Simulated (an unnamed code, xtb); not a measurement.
C3H3GaMg: which of two structures lies lower

Structure a is a singlet given by its coordinates and structure b is a singlet given by its coordinates. Both are gas-phase species (loosely bound parts included), relaxed with BLYP-D3(BJ)/def2-SVP.

a (Å):

```yaml
atoms:
  - { symbol: C, position_ang: [1.7366, -2.1437, -2.6776] }
  - { symbol: C, position_ang: [0.7843, -1.3186, -2.2814] }
  - { symbol: C, position_ang: [-0.1967, -0.6896, -1.6284] }
  - { symbol: Ga, position_ang: [1.2752, -3.6516, -1.3131] }
  - { symbol: Mg, position_ang: [0.3899, 0.3454, 0.0810] }
  - { symbol: H, position_ang: [2.4939, -1.9589, -3.4533] }
  - { symbol: H, position_ang: [-1.2185, -0.7402, -2.0505] }
  - { symbol: H, position_ang: [0.9217, 1.1631, 1.4728] }
```

Close contacts (Å): C1–C2 1.32, C1–Ga4 2.09, C2–C3 1.34, C2–Ga4 2.57, C3–Mg5 2.08, C1–H6 1.10, C3–H7 1.11, Mg5–H8 1.70.

b (Å):

```xyz
8

C    -0.2975   -1.8716   -2.3046
C     0.8279   -1.2241   -2.2354
C     1.7507   -0.3562   -1.7639
Ga   -0.9289   -0.5798   -0.6787
Mg    0.9324   -2.3404    1.3687
H    -0.6416   -2.6684   -2.9744
H     2.5155   -0.6903   -1.0406
H     1.8996    0.6333   -2.2240
```

Close contacts (Å): C1–C2 1.30, C1–Ga4 2.17, C2–C3 1.35, C2–Ga4 2.43, Ga4–Mg5 3.28, C1–H6 1.10, C3–H7 1.10, C3–H8 1.10.

Q: Estimate E(b) − E(a) at the level CCSD(T)/def2-SVP + ΔMP2/def2-TZVPP.

A: Calculated at CCSD(T)/def2-SVP + ΔMP2/def2-TZVPP: E(b) − E(a) = −31.7 kJ/mol, so structure b lies lower.

Level by level:

```csv
level,geometry,E(b) − E(a) (kJ/mol),departure from the last row (kJ/mol),"job, with rough time for the two"
BLYP-D3(BJ)/def2-SVP,BLYP-D3(BJ)/def2-SVP,−25.7,+6.0,"optimisation, 72 s"
HF/def2-SVP,BLYP-D3(BJ)/def2-SVP,−5.8,+25.9,part of the CCSD(T) run
MP2/def2-SVP,BLYP-D3(BJ)/def2-SVP,−13.8,+17.9,part of the CCSD(T) run
CCSD(T)/def2-SVP,BLYP-D3(BJ)/def2-SVP,−27.8,+3.8,single point
CCSD(T)/def2-SVP + ΔMP2/def2-TZVPP,BLYP-D3(BJ)/def2-SVP,−31.7,,"single point, 46 s"
```

The levels shown agree on the order. The largest departure from CCSD(T)/def2-SVP + ΔMP2/def2-TZVPP is that of HF/def2-SVP, 25.9 kJ/mol. Levels run at GFN2-xTB geometries aren't shown. The last row adds to CCSD(T) the change of the MP2 difference between the two basis sets, here −3.8 kJ/mol.

With harmonic frequencies from BLYP-D3(BJ)/def2-SVP (ideal gas, rigid rotor, one conformer each, 298.15 K, 1 atm): on the last row, ΔE + ΔZPE = −18.7 kJ/mol. A mode under 50 cm⁻¹ makes harmonic enthalpies and free energies unreliable, so none is given.

The correlated steps freeze 13 core orbitals; the filled d shell of Ga is correlated; the last core shell of Mg is correlated, in a basis made for valence electrons. Programs: unnamed code; the last row on 2 threads of Arm Neoverse V1 on a shared host.

Timing: 14 timed runs behind this (inputs of 8 atoms), on 2 threads of Arm Neoverse V1. The machines were shared with other jobs. The unnamed code was a development build.
